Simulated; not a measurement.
The numbers below are computed, except where a source is named.
Hg II, configuration [Xe] 4f14 5d10 6s1. Level of theory: Dirac Kohn-Sham, RPBE, spin-unpolarised, spherical densities, finite nucleus; Fermi nuclear charge, rms radius 5.4648 fm (a radial shooting solver on a logarithmic mesh with Libxc functionals).

Radial electron density D(r) = 4 pi r^2 rho(r):

r (bohr)  D(r) (e/bohr)
0.001873          27.27
0.00218           33.23
0.002559          40.56
0.003003          48.99
0.003496          57.95
0.004102          68.20
0.004775          78.40
0.005604          89.13
0.006524          98.67
0.007656          107.2
0.008913          113.1
0.01046           116.2
0.01227           116.0
0.01429           113.0
0.01677           108.2
0.01952           104.2
0.02291           103.1
0.02667           107.1
0.0313            117.1
0.03643           130.2
0.04275           143.1
0.05017           149.2
0.05841           145.6
0.06854           133.7
0.0798            121.8
0.09364           117.7
0.109             124.8
0.1279            136.6
0.1489            139.0
0.1748            123.9
0.2051            98.13
0.2388            80.20
0.2802            79.03
0.3262            88.14
0.3828            91.46
0.4456            80.04
0.5229            58.42
0.6088            39.84
0.7144            28.63
0.8384            24.00
0.976             21.16
1.145             17.24
1.333             12.83
1.565             8.572
1.822             5.472
2.138             3.216
2.489             1.818
2.92             0.9110
3.427            0.4075
3.99             0.1677
4.682           0.05488
5.451           0.01497
6.396          0.002841
7.446         0.0004253

D(r) has 4 maxima, at r = 0.0112, 0.0510, 0.142, 0.368 bohr, and minima at 0.0220, 0.0914, 0.261 bohr, inside which lie 2.03, 11.08, 30.06 electrons.

Timing: the run behind this took 0.23 s on one thread (processor not recorded).
